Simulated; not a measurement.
Trial structure: C2H9ClSi2 (intended: SMILES C[SiH2][Si@@H](C)Cl), bond Si3-Cl5 stretched by 0.5 A.

```xyz
14

C      1.8946    -0.7835    -0.0504
Si     0.8308     0.3366    -1.0972
Si    -0.9295     1.0057     0.1008
C     -1.9063    -0.4881     0.6458
Cl    -0.1033     2.3056     2.1871
H      2.7741    -1.1142    -0.6398
H      1.3033    -1.6689     0.2611
H      2.2372    -0.2323     0.8493
H      1.6136     1.5091    -1.5142
H      0.3648    -0.3971    -2.2828
H     -1.7810     1.8784    -0.7205
H     -1.2636    -1.1420     1.2704
H     -2.7852    -0.1590     1.2371
H     -2.2495    -1.0503    -0.2467
```
Charge 0, spin multiplicity 1.

Question: Where does a relaxation with PBE0/def2-TZVP, restricted as run take it?

Answer: After 16 energy evaluations the energy has fallen by 30.5 kcal/mol and the intended bonds are there. Against the start: Newly counted as bonds: Si3–Cl5 (2.59 → 2.08 Å). The end point (C1): minimum.

Final geometry:
Distances (Å): C1–Si2 1.876, C1–H6 1.092, C1–H7 1.092, C1–H8 1.092, Si2–Si3 2.345, Si2–H9 1.490, Si2–H10 1.493, Si3–C4 1.867, Si3–Cl5 2.079, Si3–H11 1.488, C4–H12 1.092, C4–H13 1.092, C4–H14 1.094; angles (°): Si2–C1–H6 110.6, Si2–C1–H7 111.1, Si2–C1–H8 110.5, H6–C1–H7 108.1, H6–C1–H8 108.3, H7–C1–H8 108.2, C1–Si2–Si3 111.7, C1–Si2–H9 110.5, C1–Si2–H10 110.4, Si3–Si2–H9 108.2, Si3–Si2–H10 108.4, H9–Si2–H10 107.6, Si2–Si3–C4 114.1, Si2–Si3–Cl5 107.1, Si2–Si3–H11 111.1, C4–Si3–Cl5 108.3, C4–Si3–H11 109.7, Cl5–Si3–H11 106.2, Si3–C4–H12 111.2, Si3–C4–H13 110.5, Si3–C4–H14 110.0, H12–C4–H13 108.3, H12–C4–H14 108.4, H13–C4–H14 108.4.

Bonds are judged by distance (1.2 times the sum of covalent radii, 1.32 for bridging hydrogen, 1.5 where pieces are held stiffly; atoms across a flat four-ring of two O, N, S or halogen bridges, and doubly bridged s-block atoms, are not joined).
